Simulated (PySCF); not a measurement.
Cost against size for one kind of job: GIAO PBE0/pcSseg-1 NMR shielding, non-relativistic, gas phase (PySCF 2.14.0, density-fitted response routines); work: shieldings, charges and field gradients. Hardware: one thread of an x86-64 server, on a shared host. Times come from a shared host and carry two figures at best.

```json
{"species (SMILES)": "N[SiH2]NC=O", "atoms": "11", "electrons": "48", "basis functions": "122", "SCF cycles": "14", "wall time": "9.7 s"}
{"species (SMILES)": "[H][Si](Br)(Br)Br", "atoms": "5", "electrons": "120", "basis functions": "152", "SCF cycles": "10", "wall time": "?"}
{"species (SMILES)": "C=C[C@@H](C#N)C(=O)[O-]", "atoms": "12", "electrons": "58", "basis functions": "156", "SCF cycles": "15", "wall time": "24 s"}
{"species (SMILES)": "FCSCC(F)(F)F", "atoms": "12", "electrons": "74", "basis functions": "163", "SCF cycles": "14", "wall time": "20 s"}
{"species (SMILES)": "CC(C)[P-]CCP", "atoms": "20", "electrons": "74", "basis functions": "198", "SCF cycles": "14", "wall time": "50 s"}
{"species (SMILES)": "C=[CH][Ge@H]([NH2])[S][GeH3]", "atoms": "15", "electrons": "108", "basis functions": "202", "SCF cycles": "12", "wall time": "38 s"}
```

Estimate the withheld figures.

`[H][Si](Br)(Br)Br`: 14 s.

Which species took longest, and how many times the shortest run?

`CC(C)[P-]CCP`, at 50 s: about 5.2 times the shortest (9.7 s).
